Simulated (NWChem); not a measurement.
|  | SMILES | formula | geometry optimised at |
|---|---|---|---|
| A | [OH][BiH][OH] | BiH3O2 | PBE-D3(BJ)/def2-SVP |
| B | F[SiH2]S[SiH2]Cl | Si2H4SClF | PBE0/def2-SVP |
| C | [Cl][SbH][Cl] | SbHCl2 | PBE-D3(BJ)/def2-SVP |
| D | [NH]=[Zr]([OH])[Cl] | ZrNH2OCl | PBE0/def2-SVP |

**Question.** Rank by dipole moment, lowest first, as NWChem gives it at MPW1K/def2-SVP; def2 core potentials past Kr. Flexible species stand in one conformer each, which need not be the lowest.

**Answer.** B (0.23 D), A (2.66 D), C (3.21 D), D (3.78 D)
